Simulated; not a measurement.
`CC1SB1F` + `N=C(F)F` → `CN=C(F)F` + `FB1CS1` at 400 K and 1 bar (substitution at a C–C bond).

Program: an electronic-structure code. Geometries: PBE0-D4/def2-TZVP. ΔE: electronic, gas phase. CCSD(T)/CBS is the MP2 limit (def2-TZVPP, def2-QZVPP) plus CCSD(T) − MP2 in def2-TZVPP, frozen cores. One conformer a species, not always the lowest.

```csv
species,CCSD(T)/CBS energy (Eh),H − E (kJ/mol),S (J/(mol·K))
`CC1SB1F`,-600.92876,190.9,341.9
`N=C(F)F`,-292.91376,86.3,283.3
`CN=C(F)F`,-332.16434,166.4,327.8
`FB1CS1`,-561.66504,110.1,301.6
```

H − E and S are ideal-gas, rigid-rotor, harmonic terms from PBE0-D4/def2-TZVP, for one conformer and one mirror image of each species. 1 Eh = 2625.50 kJ/mol, R = 8.31446 J/(mol·K).

Task: By hand: ΔE, ΔH, ΔS and ΔG.

Result: ΔE = (-332.16434) + (-561.66504) − (-600.92876) − (-292.91376) = 0.01314 Eh = 34.5 kJ/mol. Δ(H − E) = 166.4 + 110.1 − 190.9 − 86.3 = -0.7, so ΔH = 33.8 kJ/mol. ΔS = 327.8 + 301.6 − 341.9 − 283.3 = 4.2 J/(mol·K). ΔG = 33.8 − 400 × (4.2)/1000 = 32.1 kJ/mol.

Task: By hand: the equilibrium constant, and the temperature at which ΔG would vanish if ΔH and ΔS stayed fixed.

Result: log₁₀ K = −ΔG/(RT ln 10) = -4.2. ΔG = 0 at ΔH/ΔS = 8048 K, far beyond where these terms or the molecules hold.

The number of gas molecules stays the same, so ΔS is small and ΔH decides. A doubt of 5 kJ/mol in ΔE shifts log₁₀ K by 0.7 here. Other conformers and mirror images would add mixing entropy, several J/(mol·K) or more a flexible species. These are equilibria of isolated gas molecules and say nothing of rates. Largest T1 diagnostic: 0.014 (customary marks: 0.02 for closed shells, 0.045 for open ones).

Wall times of runs on species here (5 to 9 atoms): PBE0-D4/def2-TZVPP single point (4 runs), 1.9 to 3.9 s each; MP2/def2-QZVPP single point (4 runs), 10 to 29 s each; PBE0-D4/def2-TZVP relaxation (4 runs), 20 to 34 s each; CCSD(T)/def2-TZVPP single point (4 runs), 27 s to 2.6 min each; PBE0-D4/def2-TZVP vibrational analysis (4 runs), 53 s to 3.2 min each. They ran on 2 threads of Arm Neoverse N1 or Arm Neoverse V1. The hosts were shared with other jobs. The program was a development build.
